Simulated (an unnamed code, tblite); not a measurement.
Cost and result up the ladder for [CoH(CN)5]3- (C5HCoN5³⁻) (12 atoms). Charge -3, multiplicity 1. Geometry: PBE-D4/def2-SVP.

```xyz
12

Co   -0.116    0.029   -0.078
H    -1.339    0.337   -0.901
C     1.478   -0.372    0.994
N     2.443   -0.614    1.644
C    -1.359   -0.442    1.291
N    -2.164   -0.727    2.119
C     0.858    0.568   -1.628
N     1.431    0.911   -2.612
C    -0.228    1.854    0.468
N    -0.330    2.995    0.786
C    -0.272   -1.728   -0.805
N    -0.402   -2.811   -1.278
```

The unnamed code on 6 threads of Intel Xeon on a shared host; xTB runs through tblite. Times are rough, summed over both states, and most runs start from the orbitals of an earlier one. No level here is sound enough to serve as a yardstick. The other state is a quintet at its own geometry.

The xTB rows come from tblite. Correlated methods freeze 15 core orbitals; core or outer-core shells of Co are correlated, in sets that lack core-valence functions. The rows differ in basis, and correlated rows in double-zeta sets carry the largest basis error. A multiply charged anion in the gas phase is held together partly by the finite basis. At PBE0-D4/def2-TZVPD a triplet of charge -3 lies 1.57 eV below the restricted singlet, each at its own geometry. At PBE0-D4/def2-TZVPD a triplet of charge -3 lies 4.38 eV below the quintet, each at its own geometry.

Second-order perturbation terms are unreliable where d shells bring near-degenerate states, and here MP2/def2-SVPD lies more than 0.4 eV from the median of the functionals without such a term.

Correlated methods converge slowly with the basis, most of all in double-zeta sets.

xTB has no spin-polarisation term.

```json
{"level": "GFN1-xTB", "functions": "51", "wall time": "–", "quintet − singlet (eV)": "5.95", "remarks": "–"}
{"level": "GFN2-xTB", "functions": "50", "wall time": "–", "quintet − singlet (eV)": "5.27", "remarks": "–"}
{"level": "PBE-D4/def2-TZVPD (with forces)", "functions": "427", "wall time": "23 s", "quintet − singlet (eV)": "4.29", "remarks": "HOMO above zero (quintet), HOMO above zero (singlet), restricted singlet, untested (singlet)"}
{"level": "MP2/def2-SVPD", "functions": "242", "wall time": "32 s", "quintet − singlet (eV)": "3.18", "remarks": "HOMO above zero (singlet), restricted singlet, untested (singlet)"}
{"level": "BLYP-D4/def2-TZVPD", "functions": "427", "wall time": "39 s", "quintet − singlet (eV)": "3.85", "remarks": "HOMO above zero (quintet), HOMO above zero (singlet), restricted singlet, untested (singlet)"}
{"level": "r2SCAN-D4/def2-TZVPD", "functions": "427", "wall time": "54 s", "quintet − singlet (eV)": "3.57", "remarks": "HOMO above zero (quintet), HOMO above zero (singlet), restricted singlet, untested (singlet)"}
```
